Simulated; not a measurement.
All-electron atom: Ca in [Ne] 3s1 3p6 4s2 4p1 (not the ground configuration). All-electron calculation, scalar-relativistic Kohn-Sham, r2SCAN, spin-unpolarised, spherical densities, finite nucleus; meta-GGA in the generalised Kohn-Sham scheme; Fermi nuclear charge, rms radius 3.4776 fm. Program: a radial shooting solver on a logarithmic mesh with Libxc functionals.

Unscreened Slater integrals over Kohn-Sham orbitals (hartree).

| integral | value |
|---|---|
| F0(4p,4p) | 0.20571 |
| F2(4p,4p) | 0.10889 |
| F0(4p,4s) | 0.22504 |
| G1(4p,4s) | 0.14641 |
| F0(4p,3p) | 0.26808 |
| F2(4p,3p) | 0.047881 |
| G0(4p,3p) | 0.011326 |
| G2(4p,3p) | 0.013148 |
| F0(4p,3s) | 0.26949 |
| G1(4p,3s) | 0.013933 |
| F0(4s,4s) | 0.25252 |
| F0(4s,3p) | 0.32260 |
| G1(4s,3p) | 0.020160 |
| F0(4s,3s) | 0.32471 |
| G0(4s,3s) | 0.013871 |
| F0(3p,3p) | 0.74035 |
| F2(3p,3p) | 0.37459 |
| F0(3p,3s) | 0.76716 |
| G1(3p,3s) | 0.51229 |
| F0(3s,3s) | 0.79723 |

Derived for the open shells (J is the average intra-shell exchange parameter used in DFT+U). 4p: J = F2/5 = 0.02178 hartree.

Cost: the run behind this took 0.08 s (wall time) on one thread (processor not recorded).
